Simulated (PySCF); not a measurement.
Isomers of C6H12O2Si, mass 144.061 u with the commonest isotopes. The calculation used PBE0/pcSseg-1 in PySCF (dipole) on a GFN2-xTB geometry, gas phase. One conformer each, none proved a minimum here; rigid rotors.

Task: Order these by dipole moment, largest first.
A. `[CH2:1]=[CH:2][O:3][C@@H:4]1[CH2:5][O:6][CH2:7][CH2:8][SiH2:9]1` with C1–C2–O3–C4 0°, C2–O3–C4–C5 -162°, O3–C4–C5–O6 -178°, C4–C5–O6–C7 74°, C5–O6–C7–C8 -73°, O6–C7–C8–Si9 55°
B. `[CH:1]#[C:2][CH2:3][SiH2:4][O:5][C@@H:6]([CH3:7])[CH2:8][OH:9]` with C2–C3–Si4–O5 177°, C3–Si4–O5–C6 178°, Si4–O5–C6–C7 136°, O5–C6–C8–O9 -55°, C6–C8–O9–H 44°
C. `[CH3:1][C:2]([CH3:3])=[C:4]([CH3:5])[SiH2:6][O:7][CH:8]=[O:9]` with C2–C4–Si6–O7 -171°, C4–Si6–O7–C8 -77°, Si6–O7–C8–O9 -1°

Result: C (2.67 D), B (1.54 D), A (1.26 D).

Task: Order these by rotational constant C, largest first.
A. `[CH2:1]=[CH:2][O:3][C@@H:4]1[CH2:5][O:6][CH2:7][CH2:8][SiH2:9]1` with C1–C2–O3–C4 0°, C2–O3–C4–C5 -162°, O3–C4–C5–O6 -178°, C4–C5–O6–C7 74°, C5–O6–C7–C8 -73°, O6–C7–C8–Si9 55°
B. `[CH3:1][C:2]([CH3:3])=[C:4]([CH3:5])[SiH2:6][O:7][CH:8]=[O:9]` with C2–C4–Si6–O7 -171°, C4–Si6–O7–C8 -77°, Si6–O7–C8–O9 -1°
C. `[CH:1]#[C:2][CH2:3][SiH2:4][O:5][C@@H:6]([CH3:7])[CH2:8][OH:9]` with C2–C3–Si4–O5 177°, C3–Si4–O5–C6 178°, Si4–O5–C6–C7 136°, O5–C6–C8–O9 -55°, C6–C8–O9–H 44°

Result: A (754.1 MHz), B (662.7 MHz), C (528.1 MHz).

Task: Order these by rotational constant A, smallest first.
A. `[CH:1]#[C:2][CH2:3][SiH2:4][O:5][C@@H:6]([CH3:7])[CH2:8][OH:9]` with C2–C3–Si4–O5 177°, C3–Si4–O5–C6 178°, Si4–O5–C6–C7 136°, O5–C6–C8–O9 -55°, C6–C8–O9–H 44°
B. `[CH2:1]=[CH:2][O:3][C@@H:4]1[CH2:5][O:6][CH2:7][CH2:8][SiH2:9]1` with C1–C2–O3–C4 0°, C2–O3–C4–C5 -162°, O3–C4–C5–O6 -178°, C4–C5–O6–C7 74°, C5–O6–C7–C8 -73°, O6–C7–C8–Si9 55°
C. `[CH3:1][CH2:2][C:3](=[C:4]=[O:5])[CH2:6][SiH2:7][O:8][CH3:9]` with C1–C2–C3–C4 -98°, C2–C3–C6–Si7 86°, C3–C6–Si7–O8 -56°, C6–Si7–O8–C9 177°

Result: C (1740 MHz), B (2630 MHz), A (3330 MHz).

```
                SMILES  point group  Ia (u·Å²)  Ib (u·Å²)  Ic (u·Å²)      κ  μa (D)  μb (D)  μc (D)
C=CO[C@@H]1COCC[SiH2]1           C1     192.16     547.11     670.16  -0.82    0.59    1.10    0.23
  CC(C)=C(C)[SiH2]OC=O           C1     193.14     651.46     762.58  -0.88    2.32    0.25    1.29
    CCC(=C=O)C[SiH2]OC           C1     290.46     632.26     759.05  -0.75    2.32    1.32    0.38
C#CC[SiH2]O[C@@H](C)CO           C1     151.76     908.19     957.06  -0.98    0.04    1.34    0.76
```

Time and hardware: 4 timed runs behind this (PBE0/pcSseg-1 NMR shielding; inputs of 21 atoms) took 85 s to 1.7 min of wall time each, on one thread of Arm Neoverse N1. The hosts were shared, so the times are rough.
